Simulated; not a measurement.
Reactions of tantalum pentafluoride.

Isolated molecules relaxed with PBE0-D4/def2-TZVP; ΔE leaves out vibrations. CBS: MP2 limit from def2 TZ/QZ plus the TZ coupled-cluster correction, frozen cores. This one scheme is used for every species. DFT in def2-TZVPP. def2 core potentials past Kr. For Mo, Sc, Ta outer-core shells are correlated without core-valence functions, which leaves a few kJ/mol of doubt a bond. Scalar relativity is left out up to krypton. One conformer a species, not always the lowest.

```
                                                                                                                 reaction  PBE0-D4 (kJ/mol)  CCSD/CBS(def2) (kJ/mol)  PBE-D4 (kJ/mol)
                  `[F][Ta]([F])([F])([F])[F]` + `[Cl][Sc]([Cl])[Cl]` → `[F][Ta]([F])([F])([F])[Cl]` + `[F][Sc]([Cl])[Cl]`                18                       25               13
`[F][Ta]([F])([F])([F])[F]` + `[NH]=[Mo](=[NH])([NH2])[OH]` → `[OH][Ta]([F])([F])([F])[F]` + `[NH]=[Mo](=[NH])([NH2])[F]`                -5                       -6               -3
                        `[F][Ta]([F])([F])([F])[F]` + `[OH][Zn][CH2]Cl` → `[OH][Ta]([F])([F])([F])[F]` + `[F][Zn][CH2]Cl`                -2                       -6                2
                                                   `[F][Ta]([F])([F])([F])[F]` + HCl → `[F][Ta]([F])([F])([F])[Cl]` + H–F                29                       33               32
                                                   `[F][Ta]([F])([F])([F])[F]` + H₂O → `[OH][Ta]([F])([F])([F])[F]` + H–F                34                       31               38
```

Task: Give the CCSD(T)/CBS values in the same order. (Estimate.)

Result: Computed: 23, -5, -4, 29, 31 kJ/mol.

Largest T1 diagnostic: 0.022, for `[NH]=[Mo](=[NH])([NH2])[OH]`.

Wall times of runs on species here (2 to 10 atoms): PBE-D4/def2-TZVPP single point (12 runs), 0.2 to 3.6 s each; PBE0-D4/def2-TZVPP single point (12 runs), 0.15 to 4.4 s each; PBE0-D4/def2-TZVP relaxation (12 runs), 0.65 s to 4.5 min each; PBE0-D4/def2-TZVP vibrational analysis (12 runs), 0.8 s to 2.5 min each; CCSD(T)/def2-TZVPP single point (10 runs), 0.25 s to 6 min each. They ran on 2 to 4 threads of various Arm Neoverse and Intel Xeon processors (where recorded). Some hosts were shared, and the program was a development build.
